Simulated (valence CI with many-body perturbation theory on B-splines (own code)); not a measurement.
The numbers below are computed, except where a source is named.
## Hyperfine factors and g values of Es⁴⁸⁺

Method: relativistic CI+MBPT: five valence electrons over a frozen Dirac-Fock core [Kr] 4d10, radial functions for each j: 7 s, 7 p, 7 d, 7 f, 4 g, 2 h, with the one-electron correlation potential Σ1, the two-electron term Σ2, the three-electron term Σ3, Breit, model QED; selected CI, second order for the rest, scaled by the run's own slope (own B-spline code, finite nucleus).

The last digits are not significant, and no measured levels were compared; by estimate large intervals hold to a few tenths of a per cent, small ones and those within an open d or f shell to about a per cent. Among the levels kept, up to 920 cm⁻¹ of a level comes from second order outside the variational space, and about a tenth of that is noise between levels of different J, which matters for small intervals. Only levels of the ground parity were solved; by the run's estimate the other parity begins above the list, which can be wrong where configurations are misplaced.

A/g_I is the dipole constant over the nuclear g factor μ/I (μ in nuclear magnetons, uniformly magnetised nucleus), B/Q the quadrupole constant per barn. Both hold the static response of the core; the bare values leave it out. Large factors of s and p1/2 electrons are usually good to 5 to 10 %; those of open d and f shells near neutrality can be off by tens of per cent, and small factors of p3/2, d and f electrons come from cancelling terms and can be off by a factor of two or in sign, in half-filled shells by more. B is blank for J = 1/2, where it vanishes, and for nearly pure S terms. Energies count from the lowest level.

Levels are named by their leading jj configuration (3d3/2^4 stands for four electrons in 3d with j = 3/2), which in mixed levels can hold well under half, so a name can repeat and another be missing. Letters in brackets count levels of one name in rising energy.

```csv
Level,E (cm⁻¹),g,A/g_I (MHz),A/g_I bare,B/Q (MHz/b),B/Q bare
(4f5/2^5) J=5/2,0,0.741,17800,17000,-17500,-16000
(4f5/2^4 4f7/2) J=7/2 [a],136880,0.968,12100,12200,-14500,-13300
(4f5/2^4 4f7/2) J=5/2 [a],149110,0.909,14200,14200,-10300,-9280
(4f5/2^4 4f7/2) J=3/2 [a],156440,0.839,16900,16800,-5090,-4510
(4f5/2^4 4f7/2) J=1/2,171790,-0.091,39800,36200,,
(4f5/2^4 4f7/2) J=15/2,180960,0.991,12500,12800,4090,3310
(4f5/2^4 4f7/2) J=9/2 [a],184820,1.004,11900,12200,-7370,-6830
(4f5/2^4 4f7/2) J=11/2 [a],197980,1.002,12200,12600,-1710,-1710
(4f5/2^4 4f7/2) J=13/2,203560,0.994,12400,12800,-1540,-1650
(4f5/2^4 4f7/2) J=7/2 [b],213580,1.083,10200,10800,795,668
(4f5/2^4 4f7/2) J=9/2 [b],236280,1.090,10300,11100,11800,10600
(4f5/2^4 4f7/2) J=5/2 [b],254150,1.268,6100,7500,2020,1710
(4f5/2^4 4f7/2) J=11/2 [b],263350,1.119,10100,10900,22000,19700
(4f5/2^4 4f7/2) J=3/2 [b],275510,1.523,-1010,1240,9450,8470
(4f5/2^3 4f7/2^2) J=9/2 [a],307190,1.019,10400,10700,-11000,-10100
(4f5/2^3 4f7/2^2) J=5/2 [a],313660,0.908,14500,14500,-12000,-10900
(4f5/2^3 4f7/2^2) J=15/2 [a],322090,1.060,10800,11400,-3030,-3050
(4f5/2^3 4f7/2^2) J=3/2 [a],324760,0.751,17800,17100,205,115
(4f5/2^3 4f7/2^2) J=11/2 [a],325370,1.037,10600,11000,-8030,-7370
(4f5/2^3 4f7/2^2) J=7/2 [a],329920,1.031,9890,10100,434,398
(4f5/2^3 4f7/2^2) J=1/2 [a],330610,0.216,36600,34700,,
(4f5/2^3 4f7/2^2) J=13/2 [a],331710,1.048,10800,11300,-6180,-5760
(4f5/2^3 4f7/2^2) J=17/2 [a],338830,1.016,11500,11900,11200,9910
(4f5/2^3 4f7/2^2) J=7/2 [b],350860,1.068,11000,11700,4840,4340
(4f5/2^3 4f7/2^2) J=5/2 [b],353800,1.133,7420,8040,1990,1850
(4f5/2^4 4f7/2) J=7/2 [c],358450,1.221,7600,8880,14200,12700
(4f5/2^3 4f7/2^2) J=9/2 [b],358660,1.076,9700,10200,9950,8910
(4f5/2^3 4f7/2^2) J=15/2 [b],364380,1.002,11800,12100,1940,1730
(4f5/2^3 4f7/2^2) J=9/2 [c],366950,1.033,11200,11600,-1070,-1010
(4f5/2^3 4f7/2^2) J=19/2,367180,1.028,11400,11800,16800,15000
(4f5/2^3 4f7/2^2) J=21/2,369260,1.031,11500,12000,22500,20100
(4f5/2^3 4f7/2^2) J=3/2 [b],369470,1.544,-5130,-3320,7670,6900
(4f5/2^3 4f7/2^2) J=11/2 [b],373900,1.028,11600,12100,-1350,-1290
(4f5/2^3 4f7/2^2) J=17/2 [b],374350,0.999,12200,12600,-297,-261
(4f5/2^3 4f7/2^2) J=13/2 [b],375880,0.997,12500,12800,-1710,-1540
(4f5/2^3 4f7/2^2) J=13/2 [c],379970,1.020,11500,11900,1530,1350
(4f5/2^3 4f7/2^2) J=11/2 [c],388820,1.103,9220,9870,20000,18000
(4f5/2^3 4f7/2^2) J=9/2 [d],389040,1.056,11000,11600,1740,1530
(4f5/2^3 4f7/2^2) J=5/2 [c],390160,0.845,16400,16200,8060,7230
(4f5/2^3 4f7/2^2) J=15/2 [c],403620,1.069,10400,11000,7050,6120
```

Time and hardware: the calculation behind this took 5.1 min (wall time) on one thread of Intel Xeon at 2.3 GHz. The host was shared with other jobs, which can slow a run.
